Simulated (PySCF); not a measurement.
Al2(mu-Me)2(Me)4 (C6H18Al2), SMILES [CH3][Al]([CH3])[CH3].[CH3][Al]([CH3])[CH3] (of the two monomers; the molecule is their bridged dimer), neutral, multiplicity 1.

The structure is a stationary point at PBE-D3(BJ)/def2-SVP. The isomer is the one that the SMILES or the coordinates give; other isomers of the formula were not compared.

All values below come from PySCF with CAM-B3LYP/def2-SVP.

Symmetry labels are those of the subgroup C2v that the program uses (full group C2v).

Q: List the valence orbital energies around the gap with their symmetry. (An estimate is asked for; the answer gives what the named calculation found.)

A: 
```tsv
orbital	symmetry	energy (eV)
HOMO−7	A2	-11.79
HOMO−6	B2	-11.77
HOMO−5	B1	-11.66
HOMO−4	B1	-10.15
HOMO−3	B2	-9.59
HOMO−2	A1	-9.48
HOMO−1	A1	-8.86
HOMO	B1	-8.81
LUMO	A1	1.75
LUMO+1	B2	2.36
LUMO+2	B1	2.54
LUMO+3	A1	2.75
```
